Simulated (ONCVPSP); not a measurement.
**americium (Am): excitation energies, all-electron against ONCV**

americium, optimised norm-conserving Vanderbilt (ONCV), made with ONCVPSP 4.0.1 (PBE, scalar-relativistic). Core [Xe] 4f14 5d10, reference 5f6.5 6s2 6p6 6d0.5 7s2. Waves: 6s+7s: rc 2.20 bohr, ncon 4, nbas 7, qcut 6.6 1/bohr, 2 projectors; 6p: rc 1.85 bohr, ncon 4, nbas 8, qcut 4.4 1/bohr, 1 projector; 6d: rc 2.90 bohr, ncon 3, nbas 7, qcut 3.6 1/bohr, 1 projector; 5f: rc 1.50 bohr, ncon 3, nbas 8, qcut 9.3 1/bohr, 1 projector. Local part: polynomial inside 1.15 bohr (lpopt 4, dvloc0 0 Ha). Core correction: none.

Energies are relative to the spin-unpolarised reference configuration 5f6.5 6s2 6p6 6d0.5 7s2; without spin polarisation the order of configurations can differ from experiment.

Task: Give the all-electron excitation energy and the error of the potential for: 5f7 6s2 6p6 6d0 7s2; 5f7 6s2 6p6 6d0 7s1; 5f7 6s2 6p6 6d0 7s0; 5f7 6s2 6p6 6d1 7s0.

Result:

| valence configuration | charge | ΔE all-electron (eV) | error AE − PS (meV) |
| --- | --- | --- | --- |
| 5f7 6s2 6p6 6d0 7s2 | 0 | -1.006 | +3.7 |
| 5f7 6s2 6p6 6d0 7s1 | +1 | 5.387 | +5.3 |
| 5f7 6s2 6p6 6d0 7s0 | +2 | 17.262 | +2.9 |
| 5f7 6s2 6p6 6d1 7s0 | +1 | 7.767 | +4.5 |

Levels in the configuration 5f7 6s2 6p6 6d0 7s0:

```
level  all-electron (eV)  pseudo (eV)
   5f            -16.054      -16.177
   6s            -64.493      -64.522
   6p            -36.476      -36.495
```

Note: ghosts flagged at negative energy: s at -62.1 eV, p at -14.5 eV; GHOST(+) flagged for d at 38.3 eV. A true bound ghost makes a file unfit for plane-wave use.

Timing: the ONCVPSP run behind this took 4.2 s (wall time) on one thread (processor not recorded).
